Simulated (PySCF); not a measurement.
# Static response to an electric field

C₆H₇P.
Structure used (GFN2-xTB), in Å, numbered top down from 1:
```xyz
14
C6H7P angstrom
C      2.301   -0.299    0.222
C      0.803   -0.251    0.123
C      0.198    0.921   -0.295
C     -1.170    1.095   -0.426
C     -2.081    0.090   -0.143
C     -1.707   -1.164    0.288
P     -0.078   -1.696    0.550
H      2.755   -0.094   -0.748
H      2.661    0.454    0.923
H      2.636   -1.277    0.561
H      0.842    1.758   -0.537
H     -1.541    2.054   -0.760
H     -3.136    0.301   -0.267
H     -2.483   -1.894    0.487
```

Level: CAM-B3LYP/def2-SVPD (PySCF), static field, nuclei fixed, core orbitals frozen in the response. The polarisability tensor in these axes (au):

```
x   113.08  -1.34   3.35
y    -1.34 101.31 -13.98
z     3.35 -13.98  63.75
```

Give the principal values, the mean and the anisotropy Δα = √{½[(α1 − α2)² + (α2 − α3)² + (α1 − α3)²]}.

Principal values 58.98, 105.27 and 113.89 au; mean 92.71 au = 13.74 Å³ = 15.29 × 10⁻⁴⁰ C²·m²/J; Δα = 51.15 au (55 % of the mean).

What is the dipole moment, and where does it point?

(-0.11, 1.44, -0.48) D, 1.52 D in size, pointing from the negative to the positive side. Measured along this direction, the outermost atoms are P7 and H14 at the negative end and H12 at the positive end.

Molar refractivity from α?

Lorentz–Lorenz: R = (4π/3)N_A α = 2.5225 cm³/(mol·Å³) × 13.74 Å³ = 34.7 cm³/mol, in the limit of long wavelengths.

Sum over states: ᾱ = Σ f/ω², ω in Eh. What share falls to these 8 lowest TDDFT singlets (eV, f)? 4.78, 0.0120; 5.15, 0.0182; 5.15, 0.0973; 5.76, 0.0000; 6.03, 0.3416; 6.38, 0.0001; 6.51, 0.3981; 6.79, 0.0008.

They add up to 17.55 au, 18.9 % of the 92.71 au; the largest single term is 6.96 au, from the state at 6.03 eV. Terms in order: 0.39, 0.51, 2.71, 0.00, 6.96, 0.00, 6.96, 0.01 au. Higher excitations give the rest. The strengths listed sum to 0.868.

Find the Langevin capture rate constant for NH4+ (18.034 u) meeting this molecule (110.029 u), k = 2.342 × 10⁻⁹ cm³/s × √(α in Å³ / reduced mass in u).

The reduced mass is 15.49 u, so k = 2.21 × 10⁻⁹ cm³/s. The formula leaves out the permanent dipole, which adds to the capture rate.

What are the principal values of the traceless quadrupole moment, Θ = ½Σq(3rr − r²1), about the centre of nuclear charge?

-5.55, -1.36, 6.91 D·Å. The values depend on the origin, since the dipole doesn't vanish. The electronic extent ⟨r²⟩ about the same centre is 842 bohr², a root-mean-square distance of 2.02 Å for the 58 electrons.

What depolarisation ratio follows for Rayleigh scattering of linearly polarised light, taking the static tensor?

ρ = 3Δα²/(45ᾱ² + 4Δα²) = 7849.6/(386809 + 10466.2) = 0.0198.

Isolated species at its GFN2-xTB geometry, gas phase.

Timing: the TDDFT CAM-B3LYP/def2-SVPD run behind this (14 atoms in its input) took 74 s of wall time on one thread of Arm Neoverse N1, with a peak memory of 0.91 GiB. The host was shared with other jobs, which can slow a run.
